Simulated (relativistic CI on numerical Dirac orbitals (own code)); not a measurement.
Input to a radial Dirac CI calculation:

```
atom Cm  Z=96  charge=94  electrons=2
nucleus A=247  rms_radius_fm=5.8153
hamiltonian dirac-coulomb  breit=on  qed=on  c_scale=1
orbitals kli  potential=per-configuration
slater_scale 1
correlation none
mixing on
configurations
  1s2
  1s 2p
  1p 2p
  1s 1p
end
```

Question: How did the run end?

Answer: The self-consistent field of one configuration failed: SCF of 1p 2p ended with code -1.
